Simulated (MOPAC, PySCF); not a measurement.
[Zr(formamidinato)(OH)3], neutral singlet in the gas phase. 

Cartesian coordinates (Å):
```xyz
13

Zr     0.1051     0.2812    -0.7899
C      2.2166     1.9842    -1.0019
N      1.7326     1.5525     0.1659
N      1.5567     1.5431    -2.0636
H      3.1045     2.6577    -1.0722
H      2.2077     1.8555     1.0173
H      1.8914     1.8271    -2.9855
O      0.5528    -1.4260    -1.6333
H      0.3790    -2.3773    -1.5636
O     -1.5312     1.0837    -1.5005
H     -2.4854     1.1319    -1.3349
O     -0.4794    -0.2907     0.9797
H     -0.4809    -0.3482     1.9454
```
Charge 0, spin multiplicity 1.

All levels are single points at this geometry (BP86-D3(BJ)/def2-SVP); Pople sets use spherical d functions. Orbital energies aren't observables, and empty levels follow the basis.

| level | HOMO (eV) | LUMO (eV) | gap (eV) | dipole (D) | vertical IE, Delta-SCF (eV) |
|---|---|---|---|---|---|
| PBE-D3(BJ)/def2-TZVP in PySCF | -5.48 | -1.19 | 4.28 | 2.04 | – |
| TPSSh-D3(BJ)/def2-TZVP in PySCF | -6.01 | -0.69 | 5.32 | 2.18 | – |
| B3LYP/6-311+G** (LANL2DZ on Zr) in PySCF | -6.60 | -0.78 | 5.81 | 2.28 | – |
| B3LYP/6-31G* (LANL2DZ on Zr) in PySCF | -6.12 | -0.25 | 5.87 | 2.22 | 8.44 |
| PM6 in MOPAC | -8.48 | 1.08 | 9.55 | 2.93 | – |
| PM7 in MOPAC | -8.18 | 1.74 | 9.92 | 2.85 | – |
